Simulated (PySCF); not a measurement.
C2H3O2, charge -1, singlet, at a GFN2-xTB geometry (a state made from the parent by changing its charge) (in this run its highest filled SCF level lies above zero, so its values depend strongly on the basis, on diffuse functions most of all), with bond 3-2 at 1.3 times its length; PySCF with TPSS/6-31G**.

Input for PySCF:
```python
from pyscf import gto, scf, dft

mol = gto.M(
    atom='''
C    -1.340626   -0.259666   -0.011252
C     0.216262    0.039389   -0.000469
O     1.178902   -1.250972   -0.063279
O     0.524970    1.238340    0.060433
H    -1.759856    0.009837    0.958224
H    -1.523848   -1.315736   -0.204163
H    -1.823901    0.346413   -0.776919
''',
    basis='6-31g**',
    charge=-1,
    spin=0,
    verbose=4,
)

mf = dft.RKS(mol)
mf.xc = 'tpss'
mf.init_guess = 'mod_huckel'
mf.kernel()
```

It wrote (shortened):

```
PySCF version 2.14.0

[INPUT] verbose = 4
[INPUT] num. atoms = 7
[INPUT] num. electrons = 32
[INPUT] charge = -1
[INPUT] spin (= nelec alpha-beta = 2S) = 0
[INPUT] symmetry False subgroup None
[INPUT] Mole.unit = angstrom
[INPUT] Symbol           X                Y                Z      unit          X                Y                Z       unit  Magmom
[INPUT]  1 C     -1.340626000000  -0.259666000000  -0.011252000000 AA   -2.533415975471  -0.490697623861  -0.021263198354 Bohr   0.0
[INPUT]  2 C      0.216262000000   0.039389000000  -0.000469000000 AA    0.408675951151   0.074434422320  -0.000886281552 Bohr   0.0
[INPUT]  3 O      1.178902000000  -1.250972000000  -0.063279000000 AA    2.227801907702  -2.363994469499  -0.119579979436 Bohr   0.0
[INPUT]  4 O      0.524970000000   1.238340000000   0.060433000000 AA    0.992049523613   2.340123449094   0.114201818886 Bohr   0.0
[INPUT]  5 H     -1.759856000000   0.009837000000   0.958224000000 AA   -3.325645858673   0.018589235887   1.810780925985 Bohr   0.0
[INPUT]  6 H     -1.523848000000  -1.315736000000  -0.204163000000 AA   -2.879655375466  -2.486380692231  -0.385812154770 Bohr   0.0
[INPUT]  7 H     -1.823901000000   0.346413000000  -0.776919000000 AA   -3.446673368320   0.654625695989  -1.468164130971 Bohr   0.0

nuclear repulsion = 103.835777655925
number of shells = 33
number of NR pGTOs = 129
number of NR cGTOs = 71
basis = 6-31g**
ecp = {}

******** <class 'pyscf.dft.rks.RKS'> ********
method = RKS
initial guess = mod_huckel
damping factor = 0
level_shift factor = 0
DIIS = <class 'pyscf.scf.diis.CDIIS'>
diis_start_cycle = 1
diis_space = 8
diis_damp = 0
SCF conv_tol = 1e-09
SCF conv_tol_grad = None
SCF max_cycles = 50
direct_scf = True
direct_scf_tol = 1e-13
XC library pyscf.dft.libxc version 7.1.2
    S. Lehtola, C. Steigemann, M. J. T. Oliveira, and M. A. L. Marques,  SoftwareX 7, 1–5 (2018)
XC functionals = tpss
    J. Tao, J. P. Perdew, V. N. Staroverov, and G. E. Scuseria,  Phys. Rev. Lett. 91, 146401 (2003)
    J. P. Perdew, J. Tao, V. N. Staroverov, and G. E. Scuseria,  J. Chem. Phys. 120, 6898 (2004)
    J. Tao, J. P. Perdew, V. N. Staroverov, and G. E. Scuseria,  Phys. Rev. Lett. 91, 146401 (2003)
    J. P. Perdew, J. Tao, V. N. Staroverov, and G. E. Scuseria,  J. Chem. Phys. 120, 6898 (2004)
radial grids:
    Treutler-Ahlrichs [JCP 102, 346 (1995); DOI:10.1063/1.469408] (M4) radial grids

becke partition: Becke, JCP 88, 2547 (1988); DOI:10.1063/1.454033
pruning grids: <function nwchem_prune>
grids dens level: 3
symmetrized grids: False
atomic radii adjust function: <function treutler_atomic_radii_adjust>
small_rho_cutoff = 0
Set gradient conv threshold to 3.16228e-05
Initial guess from on-the-fly Huckel, doi:10.1021/acs.jctc.8b01089,
employing the updated GWH rule from doi:10.1021/ja00480a005.
Spherically averaged atomic HF for {'H', 'C', 'O'}

******** <class 'pyscf.scf.atom_hf.AtomSphAverageRHF'> ********
method = AtomSphAverageRHF
initial guess = minao
damping factor = 0
level_shift factor = 0
DIIS = <class 'pyscf.scf.diis.CDIIS'>
diis_start_cycle = 1
diis_space = 8
diis_damp = 0
SCF conv_tol = 1e-09
SCF conv_tol_grad = None
SCF max_cycles = 50
direct_scf = True
direct_scf_tol = 1e-13
atom = C
Set gradient conv threshold to 3.16228e-05
Initial guess from minao.
init E= -37.2760277011609
cycle= 1 E= -37.3124925813144  delta_E= -0.0365  |g|=    0  |ddm|= 0.352
cycle= 2 E= -37.3151528640331  delta_E= -0.00266  |g|=    0  |ddm|= 0.13
cycle= 3 E= -37.3153722895858  delta_E= -0.000219  |g|=    0  |ddm|= 0.0234
cycle= 4 E= -37.3153754157194  delta_E= -3.13e-06  |g|=    0  |ddm|= 0.00545
cycle= 5 E= -37.3153754158137  delta_E= -9.42e-11  |g|=    0  |ddm|= 1.35e-05
Extra cycle  E= -37.3153754158138  delta_E= -1.35e-13  |g|=    0  |ddm|= 1.01e-06
Atomic HF for atom  C  converged. SCF energy = -37.3153754158138

******** <class 'pyscf.scf.atom_hf.AtomSphAverageRHF'> ********
method = AtomSphAverageRHF
initial guess = minao
damping factor = 0
level_shift factor = 0
DIIS = <class 'pyscf.scf.diis.CDIIS'>
diis_start_cycle = 1
diis_space = 8
diis_damp = 0
SCF conv_tol = 1e-09
SCF conv_tol_grad = None
SCF max_cycles = 50
direct_scf = True
direct_scf_tol = 1e-13
atom = O
Set gradient conv threshold to 3.16228e-05
Initial guess from minao.
init E= -74.2476276424159
cycle= 1 E= -74.2594338864765  delta_E= -0.0118  |g|=    0  |ddm|= 0.116
cycle= 2 E= -74.2598210623337  delta_E= -0.000387  |g|=    0  |ddm|= 0.0449
cycle= 3 E= -74.2598913000013  delta_E= -7.02e-05  |g|=    0  |ddm|= 0.0122
cycle= 4 E= -74.2598924085094  delta_E= -1.11e-06  |g|=    0  |ddm|= 0.00225
cycle= 5 E= -74.2598924085103  delta_E= -8.53e-13  |g|=    0  |ddm|= 1.3e-06
Extra cycle  E= -74.2598924085103  delta_E= -1.42e-14  |g|=    0  |ddm|= 6.52e-08
Atomic HF for atom  O  converged. SCF energy = -74.2598924085103

******** 1 electron system ********
Atomic HF for atom  H  converged. SCF energy = -0.49823291072907

  HOMO = -0.20693759470212  LUMO = -0.00111232127582484  gap/eV = 5.60079
tot grids = 85824
init E= -226.653487425571
  HOMO = 0.0527774528179501  LUMO = 0.0795000776233143  gap/eV = 0.72716
cycle= 1 E= -214.954527343379  delta_E= 11.7  |g|= 6.08  |ddm|= 10.8
  HOMO = 0.0771471902095886  LUMO = 0.26021223717156  gap/eV = 4.98145
cycle= 2 E= -188.979172568202  delta_E=   26  |g|= 6.54  |ddm|= 16.2
  HOMO = 0.0700472238416228  LUMO = 0.243705662085264  gap/eV = 4.72549
cycle= 3 E= -213.820869561956  delta_E= -24.8  |g|= 4.56  |ddm|=   24
  HOMO = 0.0152834944316527  LUMO = 0.0394727642285453  gap/eV = 0.65822
cycle= 4 E= -223.827759830789  delta_E=  -10  |g|= 3.98  |ddm|= 21.2
  HOMO = 0.0301510620677821  LUMO = 0.193836554193416  gap/eV = 4.45411
cycle= 5 E= -228.320614100289  delta_E= -4.49  |g|= 0.789  |ddm|= 3.76
  HOMO = 0.105572164307478  LUMO = 0.256014265173109  gap/eV = 4.09374
cycle= 6 E= -228.143750705792  delta_E= 0.177  |g|= 1.17  |ddm|= 1.44
  HOMO = 0.0811017709418023  LUMO = 0.191544760793111  gap/eV = 3.00531
cycle= 7 E= -228.425129862296  delta_E= -0.281  |g|= 0.383  |ddm|= 1.17
  HOMO = 0.0433908212880132  LUMO = 0.202234737969226  gap/eV = 4.32236
cycle= 8 E= -228.431528031122  delta_E= -0.0064  |g|= 0.363  |ddm|= 0.561
  HOMO = 0.0573115432528311  LUMO = 0.208220996991333  gap/eV = 4.10646
cycle= 9 E= -228.443893187432  delta_E= -0.0124  |g|= 0.274  |ddm|= 0.0962
  HOMO = 0.0805697774160792  LUMO = 0.208602685440078  gap/eV = 3.48395
cycle= 10 E= -228.461148136761  delta_E= -0.0173  |g|= 0.0504  |ddm|= 0.274
  HOMO = 0.0844099433158343  LUMO = 0.210741348646403  gap/eV = 3.43765
cycle= 11 E= -228.461695266872  delta_E= -0.000547  |g|= 0.00901  |ddm|= 0.0473
  HOMO = 0.0838715215161012  LUMO = 0.210235831056924  gap/eV = 3.43855
cycle= 12 E= -228.461713796778  delta_E= -1.85e-05  |g|= 0.00139  |ddm|= 0.00781
  HOMO = 0.0839059386202097  LUMO = 0.210193043485211  gap/eV = 3.43645
cycle= 13 E= -228.461714272091  delta_E= -4.75e-07  |g|= 0.000214  |ddm|= 0.00124
  HOMO = 0.0839255482035162  LUMO = 0.210192819503735  gap/eV = 3.43591
cycle= 14 E= -228.461714283082  delta_E= -1.1e-08  |g|= 2.87e-05  |ddm|= 0.000275
  HOMO = 0.0839253021624957  LUMO = 0.210193948418066  gap/eV = 3.43594
cycle= 15 E= -228.461714283289  delta_E= -2.07e-10  |g|= 4.88e-06  |ddm|= 3.88e-05
  HOMO = 0.0839247971046277  LUMO = 0.210193508831896  gap/eV = 3.43595
Extra cycle  E= -228.461714283285  delta_E= 4.32e-12  |g|= 6.53e-06  |ddm|= 1.27e-05
converged SCF energy = -228.461714283285
```
